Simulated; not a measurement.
Results of a calculation; reference values are marked as such.
Correlation energies from several functionals, in hartree. Species: Po4+ [Hg]; La55+ [He]. Code: a radial shooting solver on a logarithmic mesh with Libxc functionals. Model: non-relativistic Kohn-Sham, LDA (Slater exchange, Perdew-Wang correlation), spin-polarised, spherical densities, point nucleus. Every spin shell is full or empty, so the densities are truly spherical. Functionals are evaluated on that one density, not self-consistently.

functional     Po4+      La55+
PW92        -8.5824   -0.30495
VWN5        -8.6171   -0.30556
Wigner      -4.3600   -0.11221
PBE         -5.0410  -0.048195
PBEsol      -5.6386  -0.063118
LYP         -4.4369  -0.050216
P86         -5.6624   -0.26385
PW91        -5.4126  -0.077256
OP (B88)    -4.3596  -0.083550
TPSS        -5.0394  -0.049231
revTPSS     -5.0781  -0.050977
r2SCAN      -5.0830  -0.045832
B95         -6.3017   -0.11045
Tao-Mo      -4.9334  -0.033588

Of two timed runs behind this, the shorter needed 0.09 s of wall time and the longer 0.4 s, on one thread (processor not recorded).
